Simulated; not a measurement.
Results of a calculation; reference values are marked as such.
All-electron atom: Po+ in [Hg] 6p3.

Code: a radial shooting solver on a logarithmic mesh with Libxc functionals. Model: Dirac Kohn-Sham, PBE, spin-unpolarised, spherical densities, point nucleus; open shells are shared between the two j in proportion to 2j + 1.

Energy parts (hartree):
| part | energy |
|---|---|
| total | -22247.4046 |
| kinetic | 26150.6608 |
| electron-nucleus | -56491.8109 |
| Hartree | 8500.6041 |
| exchange-correlation | -406.8586 |

Orbitals (lengths in bohr, moments of r in powers of bohr; r(90%) holds 90 % of the orbital's charge):
orbital  occ.  eigenvalue (hartree)  r(90%)      <r^2>
1s1/2       2             -3422.207  0.0285  0.0003352
2s1/2       2             -617.3097   0.102   0.005014
2p1/2       2             -593.2766  0.0887   0.003516
2p3/2       4             -502.9821   0.101   0.004695
3s1/2       2             -150.0324   0.248    0.03246
3p1/2       2             -139.1853   0.239    0.02944
3p3/2       4             -118.8977   0.263    0.03573
3d3/2       4             -101.2328   0.237    0.02715
3d5/2       6             -96.95038   0.243    0.02885
4s1/2       2             -35.12981   0.530     0.1545
4p1/2       2             -30.39534   0.538     0.1562
4p3/2       4             -25.36236   0.587     0.1866
4d3/2       4             -17.69024   0.607     0.1921
4d5/2       6             -16.75146   0.623     0.2024
4f5/2       6              -6.77447   0.672     0.2162
4f7/2       8              -6.55481   0.682     0.2222
5s1/2       2              -6.60849    1.15     0.7348
5p1/2       2              -4.94364    1.23     0.8318
5p3/2       4              -3.94650    1.36      1.010
5d3/2       4              -1.60447    1.72      1.525
5d5/2       6              -1.47774    1.78      1.633
6s1/2       2              -0.91426    2.92      4.583
6p1/2       1              -0.55208    3.55      6.591
6p3/2       2              -0.44885    4.01      8.390

The highest occupied level is 6p3/2 at -12.214 eV. The density falls to 0.001 e/bohr^3 at r = 4.36 bohr. Summed over all electrons, <r^2> = 62.61 bohr^2, which gives a Langevin (diamagnetic) susceptibility term of -49.6 x 10^-6 cm^3/mol.

Cost: the run behind this took 0.19 s on one thread (processor not recorded).
